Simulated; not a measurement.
Spin states of [CH3Te]+, started from a rough xTB geometry. Each multiplicity (1, 3) was relaxed separately, from its own r2SCANh/def2-TZVP with def2 ECPs geometry; that of the singlet:

```xyz
5

C     -0.2182    -0.0032    -0.0027
Te     1.8809     0.0280     0.0240
H     -0.5337    -0.7832    -0.6962
H     -0.5643    -0.2179     1.0089
H     -0.5649     0.9763    -0.3339
```

Charge 1. Energies are electronic, without zero-point terms. Only these multiplicities were tried. The multiplicity alone is fixed; the spatial state is the one that the search reached.

**Question.** What spin state does frozen-core CCSD(T)/def2-TZVP with def2 ECPs (restricted for the singlet, unrestricted otherwise) prefer here?

**Answer.** Triplet < singlet. The triplet lies lowest; the singlet follows 28.8 kcal/mol above it.

```
state    ΔE (kcal/mol)  <S²> of the reference  point group                  bonding  Hessian
-------  -------------  ---------------------  -----------  -----------------------  -------
singlet           28.8                   0.00           Cs  same bonds, tetrahedral  minimum
triplet            0.0                   2.02          C3v  same bonds, tetrahedral  minimum
```

- singlet: distances C1–Te2 2.093 Å, C1–H3 1.107 Å, C1–H4 1.090 Å, C1–H5 1.090 Å; angles at C1 102, 109, 109, 111, 111, 115°.
- triplet: distances C1–Te2 2.118 Å, C1–H3 1.093 Å, C1–H4 1.093 Å, C1–H5 1.093 Å; angles at C1 108, 108, 108, 111, 111, 111°.

Frozen orbitals beyond the core potentials: 5. Spin–orbit coupling is left out, which matters for heavy atoms.
singlet: The log notes that the restricted HF determinant, a minimum among restricted ones, is lowered by spin polarisation, as is common in HF with low-lying triplets, stretched bonds or diradicals.
